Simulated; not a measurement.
Reactions of C₃H₉NS (`CCNCS`).

Computed with an electronic-structure code on PBE0-D4/def2-TZVP structures; ΔE is electronic, products minus reactants. CCSD(T)/CBS is the MP2 limit (def2-TZVPP, def2-QZVPP) plus CCSD(T) − MP2 in def2-TZVPP, frozen cores. Functionals use def2-TZVPP. Elements past krypton have def2 core potentials. For Hf, Se, Sn outer-core shells are correlated without core-valence functions, which leaves a few kJ/mol of doubt a bond. Scalar relativity is left out up to krypton. Each species was taken in one conformer, which may not be the lowest. Close contacts that the SMILES don't draw, and that count in the energies: H···Hf 2.67 Å in `CC[Se][Hf]([Cl])([Cl])[Cl]`.

```
                                                                    reaction  MP2/CBS(def2) (kcal/mol)  ωB97X-V (kcal/mol)
                                 `CCNCS` + `[SiH3]CS` → `[SiH3]CSCS` + `CCN`                      -4.6                -2.3
`CCNCS` + `[Cl][Hf]([Cl])([Cl])[SeH]` → `CC[Se][Hf]([Cl])([Cl])[Cl]` + `NCS`                      -6.7                -2.4
                                 `CCNCS` + `CNB(F)S` → `CN(C)B(F)S` + `CNCS`                       7.9                 7.9
                              `CCNCS` + `[SH][SnH3]` → `CC[S][SnH3]` + `NCS`                      -2.6                 0.0
                                           `CCNCS` + `CCS` → `CCSCS` + `CCN`                      -4.5                -2.2
                                         `CCNCS` + `BCCO` → `CBCCO` + `CNCS`                      -9.6                -9.4
```

Question: Give the CCSD(T)/CBS values in the same order. (Estimate.)

Answer: Computed: -3.5, -4.7, 7.8, -1.5, -3.4, -9.6 kcal/mol.

Largest T1 diagnostic: 0.014, for `[Cl][Hf]([Cl])([Cl])[SeH]`.

Wall times of runs on species here (6 to 14 atoms): PBE0-D4/def2-TZVPP single point (16 runs), 1 to 5.5 s each on 2 to 4 threads, plus one NVIDIA H100 GPU for 2 of the runs; PBE0-D4/def2-TZVP vibrational analysis (11 runs), 25 s to 3.7 min each on 2 to 4 threads, plus one NVIDIA H100 GPU for one of the runs. They ran on various AMD EPYC, Arm Neoverse and Intel Xeon processors (where recorded). Some hosts and some GPUs were shared, so the times are rough. The program was a development build.
